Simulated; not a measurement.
CH₅ClMgO, singlet: at the start structure of a reaction step.

The input file, in.yaml:

```yaml
crystal:
  periodic: [false, false, false]
  atoms:
    - {symbol: Mg, position_ang: [0.194985, -1.265466, 0.062032]}
    - {symbol: O, position_ang: [0.933630, -0.882725, 1.647706]}
    - {symbol: Cl, position_ang: [-0.545686, -2.329465, -1.706998]}
    - {symbol: H, position_ang: [0.118592, 0.980310, 0.494012]}
    - {symbol: C, position_ang: [-0.381545, 1.137787, -0.470277]}
    - {symbol: H, position_ang: [1.353808, -1.326402, 2.376421]}
    - {symbol: H, position_ang: [-0.562990, 2.207716, -0.555799]}
    - {symbol: H, position_ang: [0.241233, 0.842555, -1.319970]}
    - {symbol: H, position_ang: [-1.352029, 0.635790, -0.527128]}
basis:
  gaussian: {orbitals: def2-TZVPP}
hamiltonian: {xc: {name: B3LYP}, dispersion: d4}
```

Run by:

```bash
dft run in.yaml --threads 4 --pin off --events-out ev --progress --plain --max-ram 9574MiB
```

Output of the program:

```
Functional definition: B3LYP
  name "B3LYP"
  cite "Stephens, Devlin, Chabalowski & Frisch, J. Phys. Chem. 98, 11623 (1994) doi:10.1021/j100096a001"
  cite "Becke, Phys. Rev. A 38, 3098 (1988) doi:10.1103/PhysRevA.38.3098"
  cite "Lee, Yang & Parr, Phys. Rev. B 37, 785 (1988) doi:10.1103/PhysRevB.37.785"
  cite "Vosko, Wilk & Nusair, Can. J. Phys. 58, 1200 (1980) doi:10.1139/p80-159"
  parameter a0 = 0.2
  parameter ax = 0.72
  parameter ac = 0.81
  exchange = (1 - a0 - ax)*slater_x + ax*b88_x + a0*exact_x
  correlation = (1 - ac)*vwn_rpa_c + ac*lyp_c
1227 factors; their error is unknown
mean field evaluation 1: about -21126.6865 eV, gradient 8.2e1 eV
mean field evaluation 2: about -21077.3649 eV, gradient 1.6e2 eV
mean field evaluation 4: about -21139.0203 eV, gradient 9.6e0 eV
mean field evaluation 8: about -21139.2549 eV, gradient 3.4e-1 eV
mean field evaluation 16: about -21139.2551 eV, gradient 2.2e-5 eV
mean field -21139.25506227 eV, -776.8532948367 hartree, gradient 2.2e-5 eV, S^2 0.000000; 0 other end points of the search recorded, 0 dependent functions left out
reference -21139.25533397 eV, -776.8533048214 hartree; 24, 24 occupied and 182, 182 virtual orbitals, 1227 factors
Total energy: -21139.47213772 eV, -776.8612722122 hartree
```

Hardware: 4 CPU threads of an Arm Neoverse V1, shared host. Wall time about 1.7 s.
